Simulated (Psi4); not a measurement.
Input for Psi4:
```
memory 2 GB

molecule {
0 1
  Ge    0.01332486   -0.01119836    0.43892087
  F     0.62471047    1.17087434   -0.77062296
  F    -0.67208775   -1.13105795   -0.78998457
}

set basis cc-pvdz

energy('scf')
print_variables()
```

Task: Estimate the number of basis functions that HF/cc-pVDZ (Psi4) returns for this input.

Result: 55

Task: Estimate the nuclear repulsion energy that HF/cc-pVDZ returns for this input.

Result: 185.7144 Eh
